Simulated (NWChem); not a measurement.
Species: CH₅NOSi₂; SMILES [SiH3][Si@H]1N=CO1

```xyz
10

Si    -0.0090     2.0054     0.2651
Si     0.1027    -0.1628    -0.6256
N      1.1178    -1.3650     0.2193
C     -0.0150    -1.8980     0.5187
O     -1.1255    -1.2428     0.0192
H     -0.1134     1.9298     1.7448
H      1.2187     2.7574    -0.1102
H     -1.1971     2.7155    -0.2811
H      0.1463    -0.2069    -2.1112
H     -0.2066    -2.7937     1.1149
```
Atoms are numbered in this order, from 1.

Level: B3LYP/6-31G* (spherical d) (NWChem), optimised geometry, unscaled harmonic frequencies. 

| frequency (cm⁻¹) | IR intensity (km/mol) |
|---|---|
| 96 | 0.1 |
| 124 | 1.6 |
| 139 | 1.3 |
| 375 | 11.1 |
| 411 | 24.9 |
| 507 | 25.5 |
| 562 | 32.8 |
| 605 | 23.3 |
| 662 | 12.8 |
| 693 | 26.0 |
| 817 | 432.8 |
| 899 | 67.0 |
| 933 | 22.8 |
| 938 | 35.9 |
| 943 | 51.2 |
| 982 | 16.5 |
| 1106 | 144.8 |
| 1306 | 4.9 |
| 1588 | 118.9 |
| 2241 | 77.7 |
| 2255 | 88.7 |
| 2257 | 114.4 |
| 2269 | 148.4 |
| 3158 | 36.2 |

The zero-point energy is 37.0 kcal/mol, the thermal correction to the enthalpy at 298.15 K (with zero-point energy) is 41.8 kcal/mol and the heat capacity Cv comes out as 23.2 cal/(mol K). The entropy at 298.15 K and 1 atm (symmetry number 1) is 81.2 cal/(mol K) and the dipole moment is 1.49 D.

Rigid rotor and harmonic oscillator; modes under 100 cm⁻¹ make the entropy uncertain.
